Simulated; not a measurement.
## Molecular dynamics of C₂H₆BN

The input (input.yaml):

```yaml
crystal:
  periodic: [false, false, false]
  atoms:
    - { symbol: B, position_ang: [0.848421, 0.963245, -0.516542] }
    - { symbol: C, position_ang: [-0.467765, 1.114347, 0.020273] }
    - { symbol: "N", position_ang: [-0.941109, -0.258401, 0.241365] }
    - { symbol: C, position_ang: [0.409816, -1.002306, 0.043343] }
    - { symbol: H, position_ang: [1.906678, 1.272958, -0.926913] }
    - { symbol: H, position_ang: [-1.173869, 1.92496, 0.131059] }
    - { symbol: H, position_ang: [-1.580139, -0.497952, 1.001478] }
    - { symbol: H, position_ang: [1.180307, -0.614155, 0.73367] }
    - { symbol: H, position_ang: [-0.541066, -0.812628, -0.828375] }
    - { symbol: H, position_ang: [0.358745, -2.090076, 0.100632] }
basis:
  gaussian: { orbitals: "6-31G" }
hamiltonian:
  xc: b3lyp
  dispersion: d4
md:
  timestep: 0.5
  n_steps: 200
  ensemble: nve
  temperature: 100.0
  initial_velocities: maxwell_boltzmann
  seed: 10095
```

Command:

```bash
$ dft run input.yaml --threads 1 --pin off --max-ram 2048MiB --backend cpu --events-out ev --progress --plain --runs-dir out
```

It starts at the highest image of a converged band. Of that band: Neighbouring images differ by up to 2.0 eV, so the band resolves the path poorly. A vibrational analysis at the climbing image gives one clearly imaginary mode, 1872i cm⁻¹: a first-order saddle point.

Output, in part (step lines, the closing report, with atoms numbered from 0):

```
md step     0: t =     0.00 fs  T =   100.0 K  F+E_penalty+E_count = -4331.33626728 eV  E_kin = 0.103408 eV  conserved = -4331.23285928 eV  (25 SCF iters)
md step     1: t =     0.50 fs  T =    97.6 K  F+E_penalty+E_count = -4331.33376958 eV  E_kin = 0.100977 eV  conserved = -4331.23279267 eV  (26 SCF iters)
md step     2: t =     1.00 fs  T =    91.4 K  F+E_penalty+E_count = -4331.32712610 eV  E_kin = 0.094486 eV  conserved = -4331.23263960 eV  (26 SCF iters)
md step     3: t =     1.50 fs  T =    83.4 K  F+E_penalty+E_count = -4331.31871807 eV  E_kin = 0.086277 eV  conserved = -4331.23244082 eV  (25 SCF iters)
md step     4: t =     2.00 fs  T =    76.8 K  F+E_penalty+E_count = -4331.31167233 eV  E_kin = 0.079432 eV  conserved = -4331.23223996 eV  (26 SCF iters)
md step     5: t =     2.50 fs  T =    74.6 K  F+E_penalty+E_count = -4331.30917384 eV  E_kin = 0.077102 eV  conserved = -4331.23207157 eV  (25 SCF iters)
md step     6: t =     3.00 fs  T =    79.3 K  F+E_penalty+E_count = -4331.31391456 eV  E_kin = 0.081961 eV  conserved = -4331.23195378 eV  (25 SCF iters)
md step     7: t =     3.50 fs  T =    92.8 K  F+E_penalty+E_count = -4331.32780505 eV  E_kin = 0.095921 eV  conserved = -4331.23188421 eV  (25 SCF iters)
[... lines left out ...]
Total energy: -4332.28795891 eV, -159.2086459597 hartree
Atom 0 at     0.836010     0.762219    -0.475867 Å, force     2.905679    -1.701037     1.854585 eV/Å
Atom 1 at    -0.390133     1.180172    -0.027427 Å, force    -3.933296     0.845255    -1.496074 eV/Å
Atom 2 at    -1.053145    -0.332475     0.217046 Å, force    -0.922510     0.304747     1.357969 eV/Å
Atom 3 at     0.539119    -0.845001     0.065592 Å, force     1.639550     0.696746    -3.795815 eV/Å
Atom 4 at     1.711365     1.552190    -0.634697 Å, force     0.643759    -0.591764    -0.476414 eV/Å
Atom 5 at    -0.993594     2.010258    -0.385560 Å, force    -0.900141    -0.191442     0.688997 eV/Å
Atom 6 at    -1.132583    -0.230061     1.296404 Å, force    -0.643058    -1.062560    -2.156471 eV/Å
Atom 7 at     0.664839    -1.246190     1.011428 Å, force     0.917895    -0.361338     2.311796 eV/Å
Atom 8 at    -2.011427    -0.768143    -0.229974 Å, force     3.137711     1.248824     1.052638 eV/Å
Atom 9 at     1.136211    -1.608525    -0.641056 Å, force    -2.845589     0.812569     0.658789 eV/Å
Dipole moment:    -0.638562    -0.649018     0.217775 e Å
```

The steps, from the saved trajectory:

| time (fs) | T (K) | potential energy less start (eV) | conserved less start (meV/atom) |
| --- | --- | --- | --- |
| 0.0 | 100 | 0.000 | 0.00 |
| 3.0 | 79 | 0.022 | 0.09 |
| 6.0 | 334 | -0.240 | 0.17 |
| 9.0 | 1354 | -1.298 | -0.06 |
| 12.0 | 2135 | -2.110 | -0.51 |
| 15.0 | 1583 | -1.532 | 0.08 |
| 18.0 | 1866 | -1.828 | -0.20 |
| 21.0 | 1786 | -1.741 | 0.33 |
| 24.0 | 1828 | -1.791 | -0.35 |
| 27.0 | 1545 | -1.494 | 0.11 |
| 30.0 | 2100 | -2.076 | -0.70 |
| 33.0 | 2086 | -2.059 | -0.58 |
| 36.0 | 1847 | -1.807 | -0.11 |
| 39.0 | 1807 | -1.767 | -0.23 |
| 42.0 | 1300 | -1.238 | 0.32 |
| 45.0 | 1397 | -1.344 | -0.27 |
| 48.0 | 1554 | -1.504 | -0.02 |
| 51.0 | 2097 | -2.070 | -0.52 |
| 54.0 | 2287 | -2.267 | -0.62 |
| 57.0 | 1783 | -1.741 | -0.10 |
| 60.0 | 1317 | -1.261 | -0.28 |
| 63.0 | 677 | -0.590 | 0.62 |
| 66.0 | 1543 | -1.495 | -0.35 |
| 69.0 | 2019 | -1.986 | -0.17 |
| 72.0 | 2573 | -2.563 | -0.59 |
| 75.0 | 2070 | -2.040 | -0.30 |
| 78.0 | 1182 | -1.117 | 0.10 |
| 81.0 | 1098 | -1.034 | -0.18 |
| 84.0 | 1474 | -1.418 | 0.27 |
| 87.0 | 2351 | -2.334 | -0.60 |
| 90.0 | 1961 | -1.924 | 0.05 |
| 93.0 | 2013 | -1.986 | -0.81 |
| 96.0 | 1401 | -1.349 | -0.36 |
| 99.0 | 1056 | -0.989 | 0.00 |

The run went to its last step. The conserved energy stayed within 0.91 meV per atom of its start (net change 0.19 meV per atom), so the integration is sound. The system heated up, since it started high on the potential surface and ran downhill. A run of 0.1 ps of so small a system gives no equilibrium averages. The orbitals stay closed-shell, which can raise the energy where a bond breaks towards radicals; this wasn't checked here. Limits of this set-up: no polarisation functions.

The step under study would form N3–H9 and break C4–H9. These pairs go: N3–H9 1.27 → 1.14 Å, C4–H9 1.30 → 2.57 Å. In the last frame they stand as after the step (other bonds may differ from the relaxed reactants and products). Also joined: B1–C4 2.09 → 1.72 Å. It ends as one piece, C2H6BN. Pairs count as bonded within 1.25 times the sum of covalent radii (0.12 Å more for H–H).

Last frame:

```xyz
10
Properties=species:S:1:pos:R:3
B 0.836 0.762 -0.476
C -0.390 1.180 -0.027
N -1.053 -0.333 0.217
C 0.539 -0.845 0.066
H 1.711 1.552 -0.635
H -0.994 2.010 -0.386
H -1.133 -0.230 1.296
H 0.665 -1.246 1.011
H -2.011 -0.768 -0.230
H 1.136 -1.609 -0.641
```

Time of the run: 7.7 min on 1 thread of Intel(R) Xeon(R) Processor @ 2.70GHz, on a shared host, peak memory 0.12 GiB.
